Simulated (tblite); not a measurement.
All values are computed: GFN2-xTB (tblite) harmonic vibrations without scaling, gas phase. This tight-binding method is rough: wavenumbers can miss measured ones by several per cent, in bad cases by 10 to 20. Modes of hydrogen on phosphorus and silicon can be 10 to 20 % off. One conformer each. Open shells enter through the occupations alone, without spin polarisation, and single modes of such species can be off by tens of per cent. Thermal functions are those of the rigid rotor and harmonic oscillator, without mixing of conformers.

Task: Order these by their ideal-gas entropy at 298.15 K and 1 bar, highest first (J/(mol K)).
A. `C(SC)PC(C)C`
B. `F[C@H]([SiH2]CCl)Cl`
C. `CCC1=CC=C[CH]C1` [radical]
D. `C#C[CH]C(C(=O)O)=C(Cl)Cl` [radical]

Result: D (449.2), A (441.0), B (395.9), C (375.5).

| SMILES | atoms | mass (u) | symmetry number | modes under 300 cm⁻¹ | ZPE (kJ/mol) | S translation (J/(mol K)) | S rotation | S vibration | S spin | S | Cp |
| --- | --- | --- | --- | --- | --- | --- | --- | --- | --- | --- | --- |
| C#C[CH]C(C(=O)O)=C(Cl)Cl | 13 | 176.95 | 1 | 9 | 183.3 | 173.4 | 128.7 | 141.3 | 5.8 | 449.2 | 164.9 |
| CSCPC(C)C | 20 | 136.05 | 1 | 10 | 437.3 | 170.1 | 122.8 | 148.1 | 0.0 | 441.0 | 166.4 |
| F[C@@H](Cl)[SiH2]CCl | 11 | 145.95 | 1 | 6 | 166.5 | 171.0 | 122.5 | 102.4 | 0.0 | 395.9 | 127.1 |
| CCC1=CC=C[CH]C1 | 19 | 107.09 | 1 | 5 | 425.6 | 167.1 | 117.8 | 84.8 | 5.8 | 375.5 | 136.5 |

Entropies and Cp are for 298.15 K and 1 bar.

Run times: 3 of the runs behind this (GFN2-xTB harmonic vibrations; inputs of 11 to 19 atoms) needed 0.49 to 0.61 s of wall time each, on one thread of Arm Neoverse N1 or Arm Neoverse V2. The hosts were shared with other jobs.
